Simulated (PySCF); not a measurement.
## Computed vibrations of Gd(Cp)(COT)

Gd(Cp)(COT) (singlet in the valence; each metal's 4f electrons, 7 of them, lie in its core potential, out of spins and levels). PySCF 2.14.0, RKS PBE, Gd lcecp-1-SVP with ECP53, C def2-SVP, H def2-SVP; non-relativistic Hamiltonian with scalar-relativistic core potentials where named; density fitting; no spin-orbit coupling. Central differences of gradients.

```xyz
27

Gd    0.0003    0.0000    0.0933
C     1.2142    0.0000    2.5181
C     0.3748    1.1551    2.5174
C    -0.9831    0.7139    2.5165
C    -0.9831   -0.7139    2.5165
C     0.3748   -1.1551    2.5174
H     2.3125    0.0000    2.5456
H     0.7141    2.1998    2.5447
H    -1.8717    1.3595    2.5424
H    -1.8717   -1.3595    2.5424
H     0.7141   -2.1998    2.5447
C     1.8634    0.0000   -1.7229
C     1.3176   -1.3179   -1.7228
C    -0.0002   -1.8636   -1.7222
C    -1.3181   -1.3179   -1.7215
C    -1.8638    0.0000   -1.7216
C    -1.3181    1.3179   -1.7215
C    -0.0002    1.8636   -1.7222
C     1.3176    1.3179   -1.7228
H     2.9622    0.0000   -1.6451
H     2.0946   -2.0948   -1.6446
H    -0.0002   -2.9624   -1.6437
H    -2.0950   -2.0948   -1.6428
H    -2.9625    0.0000   -1.6425
H    -2.0950    2.0948   -1.6428
H    -0.0002    2.9624   -1.6437
H     2.0946    2.0948   -1.6446
```

Run from Python with OMP_NUM_THREADS=8. Where DIIS fails, smearing, a level shift and second-order steps follow.
It took 26 min on 8 threads of Arm Neoverse V1, with other jobs on the host.

(1) What are the harmonic wavenumbers and infrared intensities?

(2) Is this a minimum?

An lcecp potential fixes the number of 4f electrons, so in runs with it no electron can move into or out of that shell.

Answers

(1) Modes are labelled in Cs; negative numbers are unstable modes, those under 60 cm⁻¹ near the noise; a finer grid moves soft modes by up to 10 cm⁻¹.
```
cm⁻¹  km/mol  symmetry
  18     0.0       a''
  34     1.8       a''
  36     1.8        a'
 201     0.3        a'
 228     0.0       a''
 230     0.0        a'
 246     0.0       a''
 247     0.0        a'
 249     0.0       a''
 249     0.0        a'
 260    40.0        a'
 385     0.0       a''
 385     0.0        a'
 517     0.0        a'
 517     0.0       a''
 585     0.0        a'
 608     0.0        a'
 609     0.0       a''
 693   135.0        a'
 748     0.6       a''
 748     0.6        a'
 750     2.9        a'
 755     0.0        a'
 755     0.0       a''
 762     0.0       a''
 762   138.3        a'
 763    17.3        a'
 819     0.0        a'
 819     0.0       a''
 822     0.0       a''
 823     0.0        a'
 866     0.0       a''
 867     0.0        a'
 897    17.4        a'
 897    17.0       a''
 898     0.1        a'
 898     0.5       a''
 920     0.0        a'
 962     0.0        a'
 997    17.8        a'
 997    17.9       a''
1038     0.0        a'
1038     0.0       a''
1124     0.1        a'
1161     0.0        a'
1164     0.0       a''
1228     0.0       a''
1269     0.0       a''
1280     0.0        a'
1280     0.0       a''
1342     0.0       a''
1381     0.0       a''
1381     0.0        a'
1395     0.5        a'
1395     0.5       a''
1428     0.2       a''
1428     0.2        a'
1476     0.0        a'
1478     0.0       a''
1498     0.0       a''
1498     0.0        a'
1572     0.0       a''
3090     0.0        a'
3094     0.0        a'
3094     0.0       a''
3104     0.0        a'
3104     0.0       a''
3116    12.1        a'
3116    12.1       a''
3121     1.3        a'
3146     0.0       a''
3146     0.0        a'
3162     0.9        a'
3162     0.9       a''
3173     0.1        a'
```

(2) Yes, within the noise of the softest modes. Ideal gas at 298.15 K and 1 bar: S = 505.9 J/(mol K), Cp = 224.9 J/(mol K), H − H(0 K) = 36.5 kJ/mol (rigid rotor, harmonic modes, spin degeneracy alone, that of the 4f electrons in the core included; the modes under 60 cm⁻¹ make these uncertain).
